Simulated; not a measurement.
Start from `FC([SiH3])Br` and change one atom or group to get `F[CH]([SiH3])[GaH2]`.

PBE0-D4/def2-TZVP geometries, multiplicity 1.

Scalar relativity is left out up to krypton.

```
                                      property  `FC([SiH3])Br`
           LUMO energy (B3LYP/def2-TZVPP) / eV           -0.87
             LUMO energy (PBE/def2-TZVPP) / eV           -1.58
size of the dipole moment (PBE/def2-TZVPP) / D            1.57
           HOMO–LUMO gap (PBE/def2-TZVPP) / eV            5.16
           HOMO energy (B3LYP/def2-TZVPP) / eV           -7.81
       HOMO–LUMO gap (ωB97M-V/def2-TZVPP) / eV           11.59
```

Q: Give the same properties after the change, and the shifts. (Best estimate.)

A: The calculation gave: 
| property | `F[CH]([SiH3])[GaH2]` | shift |
| --- | --- | --- |
| LUMO energy (B3LYP/def2-TZVPP) / eV | -2.08 | -1.21 |
| LUMO energy (PBE/def2-TZVPP) / eV | -2.59 | -1.01 |
| size of the dipole moment (PBE/def2-TZVPP) / D | 1.21 | -0.36 |
| HOMO–LUMO gap (PBE/def2-TZVPP) / eV | 3.77 | -1.39 |
| HOMO energy (B3LYP/def2-TZVPP) / eV | -7.45 | 0.36 |
| HOMO–LUMO gap (ωB97M-V/def2-TZVPP) / eV | 9.74 | -1.85 |

With PBE0 the HOMO rises by 0.38 eV and the LUMO falls by 1.18 eV, so the gap narrows by about 1.56 eV. PBE moves the HOMO by 0.38 eV and ωB97M-V by 0.43 eV. Dipoles are sizes alone; their direction can turn.

B3LYP here is the variant with VWN-RPA as its local correlation; programs differ in this.

Spin–orbit coupling is left out; it splits and shifts lone-pair levels of the heavy atoms by tenths of an eV.

Positive LUMOs are unbound, so they and the gaps depend on the basis.

Wall-clock times of runs on species here (8 to 10 atoms): PBE0-D4/def2-TZVPP single point (2 runs), 2.6 to 6.5 s each on 2 to 4 threads; wB97M-V/def2-TZVPP single point (2 runs), 9 to 22 s each on 2 to 4 threads; B97M-V/def2-TZVPP single point, 17 s on 2 threads; PBE0-D4/def2-TZVP relaxation (2 runs), 22 s to 2.8 min each on 2 to 4 threads; PBE0-D4/def2-TZVP vibrational analysis, 4.1 min on 2 threads. The processor was Arm Neoverse V1. The hosts were shared, so the times are rough. The program was a development build.
